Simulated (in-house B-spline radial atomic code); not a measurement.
## Response and correlation of Md89+

Closed shell [Ne] 3s2. Computed with an all-electron radial atomic-structure program (B-spline basis): Dirac-Hartree-Fock, relativistic RPA (time-dependent Dirac-Hartree-Fock) for the response and second-order many-body perturbation theory for correlation, no-pair Dirac-Coulomb Hamiltonian, finite nucleus.

Command:
```bash
python run_mb.py task.json out
```
Settings (nuclear radius in fm, box in bohr, cutoff in hartree):
```
basis_form          2
Z                   101
core_configuration  [Ne] 3s2
rms_radius          5.89206
mass_number         258
speed_of_light      137.036
box_radius          1.23
lmax                7
intervals           53
virtual_cutoff      255025.0
```

Run time, properties included: 1.1 s on 1 thread of Intel(R) Xeon(R) Platinum 8259CL CPU @ 2.50GHz, with other jobs on the host.

| multipole (bohr³, bohr⁵, bohr⁷) | uncoupled | coupled RPA |
| --- | --- | --- |
| dipole | 0.00052406 | 0.00065731 |
| quadrupole | 2.1905e-06 | ? |
| octupole | 2.3542e-08 | 2.3895e-08 |

Task: What is the coupled quadrupole polarisability?

Result: 2.2887e-06 atomic units, +4 % against the uncoupled value.

Task: Which subshells carry the dipole polarisability?

Result: 3s1/2 99.1 %, 2p3/2 0.7 %, 2p1/2 0.1 %.

Task: What does the dipole shielding factor come to?

Result: The dipole shielding factor is 0.116, against the exact N/Z = 12/101 = 0.119 of the non-relativistic theorem.

Dipole polarisability at imaginary frequency:

| u (Eh) | α(iu) (bohr³) |
| --- | --- |
| 0 | 0.0006573 |
| 17.1 | 0.0002924 |
| 42.7 | 0.0001707 |
| 85.4 | 9.801e-05 |
| 128 | 6.273e-05 |
| 171 | 4.432e-05 |
| 256 | 2.743e-05 |
| 342 | 1.975e-05 |
| 427 | 1.544e-05 |
| 598 | 1.056e-05 |
| 854 | 6.832e-06 |
| 1280 | 3.89e-06 |
| 1710 | 2.481e-06 |
| 2560 | 1.257e-06 |
| 4270 | 4.991e-07 |
| 8540 | 1.347e-07 |

Task: What dispersion coefficients follow for two such ions (the dispersion part alone)?

Result: C6 = (3/π)∫α(iu)²du = 6.223e-06 hartree·bohr⁶ and C8 = 2.385e-07 hartree·bohr⁸.

Lowest J = 1 odd-parity excitations:

```json
{"energy (eV)": "257.49", "oscillator strength": "0.0417", "leading channel": "3s1/2 → p1/2", "weight": "0.999"}
{"energy (eV)": "2036.9", "oscillator strength": "0.981", "leading channel": "3s1/2 → p3/2", "weight": "0.999"}
{"energy (eV)": "7210.8", "oscillator strength": "0.27", "leading channel": "3s1/2 → p1/2", "weight": "1.0"}
{"energy (eV)": "7922.4", "oscillator strength": "0.129", "leading channel": "3s1/2 → p3/2", "weight": "1.0"}
{"energy (eV)": "10259", "oscillator strength": "0.0691", "leading channel": "3s1/2 → p1/2", "weight": "1.0"}
{"energy (eV)": "10613", "oscillator strength": "0.0508", "leading channel": "3s1/2 → p3/2", "weight": "1.0"}
{"energy (eV)": "11859", "oscillator strength": "0.0293", "leading channel": "3s1/2 → p1/2", "weight": "1.0"}
{"energy (eV)": "12060", "oscillator strength": "0.0254", "leading channel": "3s1/2 → p3/2", "weight": "1.0"}
```

Second-order correlation energy by the highest angular momentum of the excited pair (hartree): s -0.04051, p -0.3102, d -0.2574, f -0.06004, g -0.02125, h -0.007947, i -0.003605, k -0.001868.

Task: What is the second-order correlation energy at the partial-wave limit?

Result: The listed waves sum to -0.70282 hartree; extrapolating the increments as (l + 1/2)⁻⁴ gives -0.70664 hartree, -1.6 eV per electron.
